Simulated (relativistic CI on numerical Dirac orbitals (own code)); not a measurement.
**Electric-dipole transitions in Po I**

Computed by Dirac-Coulomb-Breit CI, KLI orbitals optimised for each configuration, a model potential for QED, valence Slater integrals scaled by 0.85, P86 correlation energy added to each configuration (own radial code, finite nucleus).

CI space (outside the closed core [Xe] 4f14 5d10): 6s2.6p4, 6s2.6p3.7s, 6s2.6p3.6d, 6s2.6p3.8s, 6s.6p5, 6s2.6p3.7p, 6s2.6p3.8p, 6s2.6p3.7d, 6s2.6p2.6d2, 6s2.6p3.5f, 6s2.6p3.9s, 6s2.6p3.9p, 6s2.6p3.8d, 6s2.6p3.6f, 6s2.6p3.5g, 6s2.6p3.9d. Levels of other configurations are missing.

```csv
λ vac (Å),Lower,Upper,A (s⁻¹),gf,Branching (%)
1494.4,6s2.6p4 3P_2 [1],6s2.6p3.9d 3D°_1 [90],1.04e+08,1.05e-01,16.1
1500.4,6s2.6p4 3P_2 [1],6s2.6p3.9d 3D°_3 [89],5.91e+08,1.40e+00,99.4
1527.0,6s2.6p4 3P_2 [1],6s2.6p3.9d 3D°_2 [87],7.28e+06,1.27e-02,28.2
1550.8,6s2.6p4 3P_2 [1],6s2.6p3.8d 3D°_3 [72],2.10e+08,5.30e-01,98.7
1553.3,6s2.6p4 3P_2 [1],6s2.6p3.7s 1D°_2 [71],6.70e+06,1.21e-02,3.4
1580.8,6s2.6p4 3P_2 [1],6s2.6p3.8d 3D°_2 [53],8.41e+06,1.58e-02,14.8
1598.1,6s2.6p4 3P_2 [1],6s2.6p3.7s 3D°_3 [50],2.03e+08,5.44e-01,89.6
1609.4,6s2.6p4 3P_2 [1],6s2.6p3.9s 3S°_1 [49],8.69e+07,1.01e-01,58.0
1625.6,6s2.6p4 3P_2 [1],6s2.6p3.7d 3D°_3 [47],1.77e+08,4.90e-01,98.8
1655.3,6s2.6p4 3P_2 [1],6s2.6p3.7d 3D°_2 [37],1.08e+08,2.22e-01,93.8
1664.5,6s2.6p4 3P_2 [1],6s2.6p3.7d 5D°_3 [32],5.16e+07,1.50e-01,90.0
1666.5,6s2.6p4 3P_2 [1],6s2.6p3.7d 3D°_2 [31],4.72e+05,9.83e-04,4.4
1685.9,6s2.6p4 3P_0 [2],6s2.6p3.9d 3D°_1 [90],5.01e+08,6.40e-01,77.4
1709.5,6s2.6p4 3P_2 [1],6s2.6p3.7s 3D°_1 [25],8.70e+07,1.14e-01,28.4
1749.2,6s2.6p4 3P_2 [1],6s2.6p3.7s 3D°_2 [24],1.97e+08,4.53e-01,85.2
1761.2,6s2.6p4 3P_2 [1],6s2.6p3.8s 3S°_1 [23],1.18e+08,1.65e-01,58.9
1818.8,6s2.6p4 3P_2 [1],6s2.6p3.6d 3D°_3 [21],3.01e+08,1.05e+00,98.5
1833.8,6s2.6p4 3P_0 [2],6s2.6p3.9s 3S°_1 [49],5.16e+07,7.81e-02,34.5
1855.3,6s2.6p4 3P_0 [2],6s2.6p3.7d 3D°_1 [46],9.13e+07,1.41e-01,71.1
1869.8,6s2.6p4 3P_2 [1],6s2.6p3.6d 3D°_2 [19],2.04e+08,5.34e-01,94.4
1883.4,6s2.6p4 3P_2 [1],6s2.6p3.6d 5D°_1 [17],2.74e+07,4.36e-02,63.3
1896.8,6s2.6p4 3P_2 [1],6s2.6p3.6d 5D°_3 [15],7.15e+07,2.70e-01,97.6
2009.9,6s2.6p4 3P_1 [3],6s2.6p3.9d 3D°_1 [90],3.36e+07,6.11e-02,5.2
2033.4,6s2.6p4 3P_0 [2],6s2.6p3.8s 3S°_1 [23],6.15e+07,1.14e-01,30.6
2069.4,6s2.6p4 3P_1 [3],6s2.6p3.9d 3D°_2 [87],1.33e+06,4.27e-03,5.1
2126.7,6s2.6p4 3P_0 [2],6s2.6p3.6d 3D°_1 [20],1.21e+08,2.46e-01,91.2
2169.4,6s2.6p4 3P_1 [3],6s2.6p3.8d 3D°_2 [53],4.94e+06,1.74e-02,8.7
2198.1,6s2.6p4 3P_0 [2],6s2.6p3.6d 5D°_1 [17],5.62e+06,1.22e-02,13.0
2255.4,6s2.6p4 3P_1 [3],6s2.6p3.7d 3D°_1 [46],2.86e+07,6.55e-02,22.3
2315.6,6s2.6p4 3P_1 [3],6s2.6p3.7d 5D°_1 [35],2.27e+06,5.47e-03,4.8
2341.5,6s2.6p4 1D_2 [4],6s2.6p3.9d 3D°_2 [87],1.51e+07,6.19e-02,58.4
2346.8,6s2.6p4 1D_2 [4],6s2.6p3.9d 5D°_2 [85],1.25e+06,5.16e-03,4.8
2395.0,6s2.6p4 3P_2 [1],6s2.6p3.7s 3S°_1 [6],3.35e+08,8.64e-01,85.5
2403.9,6s2.6p4 1D_2 [4],6s2.6p3.7s 1D°_2 [71],1.53e+08,6.63e-01,76.5
2419.4,6s2.6p4 3P_1 [3],6s2.6p3.7s 3D°_1 [25],1.91e+08,5.03e-01,62.3
2452.6,6s2.6p4 1D_2 [4],6s2.6p3.8d 5D°_3 [57],1.98e+06,1.25e-02,33.0
2470.3,6s2.6p4 1D_2 [4],6s2.6p3.8d 3D°_2 [53],3.93e+07,1.80e-01,68.9
2499.7,6s2.6p4 3P_1 [3],6s2.6p3.7s 3D°_2 [24],1.83e+07,8.55e-02,7.9
2512.7,6s2.6p4 1D_2 [4],6s2.6p3.7s 3D°_3 [50],2.29e+07,1.52e-01,10.1
2522.6,6s2.6p4 3P_2 [1],6s2.6p3.7s 5S°_2 [5],1.09e+08,5.19e-01,99.7
2524.2,6s2.6p4 3P_1 [3],6s2.6p3.8s 3S°_1 [23],2.84e+06,8.15e-03,1.4
2686.2,6s2.6p4 1D_2 [4],6s2.6p3.7d 3D°_2 [31],4.72e+06,2.55e-02,43.7
2753.4,6s2.6p4 3P_1 [3],6s2.6p3.6d 3D°_2 [19],1.02e+07,5.79e-02,4.7
2799.7,6s2.6p4 1D_2 [4],6s2.6p3.7s 3D°_1 [25],2.48e+07,8.75e-02,8.1
5930.1,6s2.6p4 1D_2 [4],6s2.6p3.7s 5S°_2 [5],8.07e+04,2.13e-03,0.1
```

Terms are leading LS components. Brackets give the number of a level in order of energy, since labels repeat. The list gives strong lines, with weight on those to low levels, without lines whose two gauges differ by over a factor of 2.5, among the lowest 93 of 506 levels, so that lines to higher ones, which can be the strongest, are missing, and without lines across small gaps between configurations, and without 77 lines that miss the measured interval by over 3.5 %, start from a term whose rates miss tabulated ones by over 60 %, have gauges far apart or, lacking measured levels, span too small a gap for the errors found; lines with a level outside our table were not tested and can miss by more. Levels whose partners in the same complex of configurations lie outside the list can be far off, and so can their lines. Rates are taken at the computed energies, electric ones in the length gauge.

Correlation outside the listed configurations is missing or only estimated: errors of thousands of cm⁻¹ between configurations and terms are usual at this charge. Rates and lifetimes follow the computed energies and can be off by large factors. The fine structure of a lone outer electron comes out too small, for d and f at times inverted, and misplaced configurations move strength between like terms. 4 of the 5 excited levels that our extract of the measured tables holds in this range could be paired (the sources list more); they are missed by 520 cm⁻¹ on average and 1099 at most, and levels without a partner can miss by more. Some levels of the ground configuration have no partner and can miss by 10 % or more.

LS names give the leading component of a level, which can be under half, so a name can repeat, a term be missing and a line seem to break the LS rules.

Cost: a run of the calculation behind this took 2.7 s of wall time on one thread of Arm Neoverse V2. The host was shared, so the time is rough.
